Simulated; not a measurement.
Polarisabilities and homonuclear dispersion coefficients (atomic units). Calculated with a radial shooting solver on a logarithmic mesh with Libxc functionals: non-relativistic Kohn-Sham, LB94 model potential, spin-polarised, spherical densities, point nucleus; open shells are filled with parallel spins first (spin-orbit coupling, left out, can overturn this in heavy ions). Response by self-consistent Sternheimer equations with the Hartree and adiabatic LDA kernel. For heavy and open-shell atoms this level of theory can miss by tens of per cent. "Uncoupled" leaves out the induced potential. Quadrupole and octupole values are given only where no p, d or f shell is open. The Sternheimer factor gamma scales a distant field gradient at the nucleus by 1 - gamma.

species      configuration  alpha1 (bohr^3)  alpha1, uncoupled  alpha2 (bohr^5)  alpha3 (bohr^7)     C6      C8  Sternheimer gamma  recommended alpha1
Mo3+              [Kr] 4d3            5.590              8.033                -                -  25.26       -                  -                   -
Ag           [Kr] 4d10 5s1            38.76              61.40            295.0             4616  279.6   11810              -26.4            55 +/- 8
Rb                [Kr] 5s1            205.6              243.8             5085           125800   2493  319000              -16.8       319.8 +/- 0.3
Ga2+         [Ar] 3d10 4s1            8.370              11.41            21.02            115.5  24.38   386.0              -7.90                   -
Li                [He] 2s1            150.0              173.2             1757            45760   1189   92570              0.833  164.113 +/- 0.0005
Ga       [Ar] 3d10 4s2 4p1            42.90              60.83                -                -  323.8       -                  -            50 +/- 3

Recommended values: Schwerdtfeger and Nagle, table of static dipole polarisabilities (2023 update), measured or computed.

Beside tabulated values, note that relativity, absent from the non-relativistic runs, is large for the heavy elements.

Cost: 6 timed runs behind this took 0.21 to 4.7 s of wall time each (median 1.1 s), on one thread (processor not recorded).
